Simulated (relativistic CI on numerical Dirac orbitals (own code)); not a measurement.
# Fl XCVI: q coefficients and field-shift factors

These numbers are calculated, not measured: Dirac-Coulomb-Breit CI, KLI orbitals optimised for each configuration, derivatives by finite differences, unscaled Slater integrals, QED left out (own radial code, finite nucleus).

CI space (outside the closed core [Ne]): 3s2 3p6 3d, 3s2 3p5 3d2, 3s 3p6 3d2, 3s2 3p6 4s, 3s2 3p6 4p, 3p6 3d3, 3p5 3d4. Double excitations out of closed p, d and f shells are left out; levels of such configurations are missing from the list, as are those of other unlisted configurations, and high levels can miss mixing partners.

With x = (α/α₀)² − 1 an excitation energy changes as ω = ω₀ + qx; K = 2q/ω₀ is the relative enhancement. Terms are leading LS components, so labels can repeat. The field-shift factor is F = δν/δ⟨r²⟩ for the transition from the lowest level.

Lowest level 3s2 3p6 3d 2D_3/2.

| Level | ω₀ (cm⁻¹) | q (cm⁻¹) | F (GHz/fm²) |
| --- | --- | --- | --- |
| 3s2 3p5 3d2 4D°_3/2 | 3704792 | 516800 | 1130 |
| 3s2 3p5 3d2 4D°_1/2 | 3785742 | 539500 | 1140 |
| 3s2 3p5 3d2 4F°_5/2 | 3797687 | 499200 | 1140 |
| 3s2 3p5 3d2 2G°_7/2 | 3799473 | 472000 | 1130 |
| 3s2 3p5 3d2 2P°_3/2 | 4185649 | 561500 | 1170 |
| 3s2 3p6 3d 2D_5/2 | 4571452 | 4.82e+06 | 1480 |
| 3s2 3p5 3d2 4D°_5/2 | 8179836 | 5.312e+06 | 2600 |
| 3s2 3p5 3d2 4G°_9/2 | 8209377 | 5.266e+06 | 2600 |
| 3s2 3p5 3d2 4F°_7/2 | 8277970 | 5.292e+06 | 2610 |
| 3s2 3p5 3d2 2H°_11/2 | 8343373 | 5.229e+06 | 2610 |
| 3s2 3p5 3d2 4D°_3/2 | 8351550 | 5.318e+06 | 2610 |
| 3s2 3p5 3d2 4P°_5/2 | 8363507 | 5.301e+06 | 2610 |
| 3s2 3p5 3d2 2G°_7/2 | 8384939 | 5.275e+06 | 2610 |

At this charge energies of transitions that change n are usually good to better than 1 %, and those within a shell (Δn = 0) to a few per cent.

Task: Which transition from the lowest level has the largest |K|?

Result: 3s2 3p6 3d 2D_5/2 at 4571452 cm⁻¹, K = 2.11.
